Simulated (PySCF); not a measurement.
Structure problem from calculated spectra and properties.

Formula: C7H7BO2.

- Polarisability: 96.7 au [PBE0/def2-SVPD]
- Valence photoelectron: vertical ionisation energy: 9.05 eV [ΔSCF PBE0/def2-SVPD]
- 13C NMR: chemical shifts (computed TMS as zero) by class: 158.5 (1 C), 134.2 (1 C), 133.2 (1 C), 132.9 (1 C), 130.5 (1 C), 123.0 (1 C), 76.3 (1 C) ppm [GIAO PBE/pcSseg-1]
- UV, first state: lowest singlet excitation: 5.19 eV (239 nm, f = 0.015) [TDDFT PBE0/def2-SVPD]
- 1H NMR: chemical shifts (computed TMS as zero) by class: 7.88 (1 H), 7.42 (1 H), 7.40 (1 H), 7.27 (1 H), 5.14 (2 H), 4.12 (1 H) ppm [GIAO PBE/pcSseg-1]
- Rotational structure: rotational constants A, B, C: 2.698, 1.163, 0.817 GHz [PBE0-D3(BJ)/def2-SVP]

The electronic properties come from PySCF, for the isolated species, density fitting. Levels stand in brackets. Isolated species at its PBE0-D3(BJ)/def2-SVP geometry (one conformer only). Each NMR value is the plain mean over a class of atoms that symmetry, rotation or inversion makes alike.

Question: Give a SMILES that accounts for the data.

Answer: Numbering: `[OH:1][B:2]1[O:3][CH2:4][c:5]2[cH:6][cH:7][cH:8][cH:9][c:10]21`. 7 carbons fall into 7 classes; from least to most shielded: substituted aromatic carbon [C5] (158.5 ppm), aromatic CH carbon [C9] (134.2 ppm), aromatic CH carbon [C7] (133.2 ppm), substituted aromatic carbon [C10] (132.9 ppm), aromatic CH carbon [C8] (130.5 ppm), aromatic CH carbon [C6] (123.0 ppm), ring sp3 carbon bound to oxygen [C4] (76.3 ppm). Hydrogen classes from least to most shielded: 1 H on an aromatic CH carbon, C9 (7.88 ppm), 1 H on an aromatic CH carbon, C7 (7.42 ppm), 1 H on an aromatic CH carbon, C8 (7.40 ppm), 1 H on an aromatic CH carbon, C6 (7.27 ppm), 2 H on an sp3 carbon bound to oxygen, C4 (5.14 ppm), 1 H on a boron-bound oxygen, O1 (4.12 ppm). The first electron is taken from the HOMO, whose largest Löwdin shares are 0.23 on an aromatic CH carbon, 0.20 on a substituted aromatic carbon and 0.14 on each of 2 atoms of one kind (aromatic CH carbon). The optimised geometry has point group Cs and is an asymmetric top. Structure: `c12c(B(O)OC1)cccc2`. The assignments are read from this structure; whether some other isomer fits the data as well wasn't checked.

The values belong to the conformer `[OH:1][B:2]1[O:3][CH2:4][c:5]2[cH:6][cH:7][cH:8][cH:9][c:10]21`: H–O1–B2–O3 0°.

Wall-clock times with 17 atoms in the input: PBE/pcSseg-1 NMR shielding, 44 s; PBE0-D3(BJ)/def2-SVP geometry optimisation, 1.9 min; TDDFT PBE0/def2-SVPD, 5.1 min. They ran on one thread (processor not recorded). Each time covers all that its run computed.
